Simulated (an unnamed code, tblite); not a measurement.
Forces on [Nb(NH3)(CO)5]- (C5H3NNbO5⁻) at its r2SCAN-D4/def2-SVP geometry. Charge -1, multiplicity 1.

In the def2 sets Nb takes a core potential; there is no spin–orbit coupling. The xTB rows come from tblite. The restricted singlet is unstable towards broken spin symmetry in Hartree–Fock (as tested in another run); at r2SCAN-D4/def2-TZVPD this wasn't settled.

GFN2-xTB (tblite), largest force 2.59 eV/Å:

```xyz
15
positions Å, forces eV/Å
Nb   -0.169   -0.092   -0.217   -1.511   -0.807   -1.947
N     1.249    0.664    1.609    0.505    0.279    0.650
H     1.320    1.680    1.607   -0.034   -0.095   -0.037
H     2.193    0.290    1.534   -0.095    0.008   -0.030
H     0.876    0.384    2.514    0.000    0.001   -0.102
C    -1.369   -0.703   -1.756    0.639    0.314    0.815
O    -2.059   -1.051   -2.640    0.027    0.016    0.035
C    -1.120   -1.538    0.994    0.543    0.716   -0.369
O    -1.685   -2.361    1.605    0.118    0.218   -0.262
C     0.704    1.291   -1.555   -0.267   -0.539    0.762
O     1.145    2.028   -2.351   -0.189   -0.258    0.167
C     1.215   -1.559   -0.844   -0.464    0.722    0.451
O     1.929   -2.394   -1.249   -0.284    0.224    0.048
C    -1.674    1.308    0.271    0.804   -0.536   -0.039
O    -2.556    2.051    0.477    0.209   -0.265   -0.142
```

r2SCAN-D4/def2-TZVPD (unnamed code), largest force 0.46 eV/Å:

```
Nb -0.115 -0.065 -0.146
N 0.229 0.132 0.295
H -0.028 -0.220 -0.017
H -0.207 0.069 -0.002
H 0.063 0.049 -0.205
C -0.151 -0.073 -0.195
O 0.235 0.117 0.301
C -0.183 -0.257 0.174
O 0.221 0.324 -0.244
C 0.123 0.218 -0.257
O -0.174 -0.290 0.311
C 0.208 -0.261 -0.139
O -0.284 0.330 0.159
C -0.282 0.222 0.046
O 0.346 -0.293 -0.081
```

Wall time with 15 atoms in the input: r2SCAN-D4/def2-TZVPD single point in the unnamed code, 25 s on 4 threads, on Arm Neoverse V1. The times give a sense of scale. The hosts were shared, so the times are rough. The unnamed code was a development build.
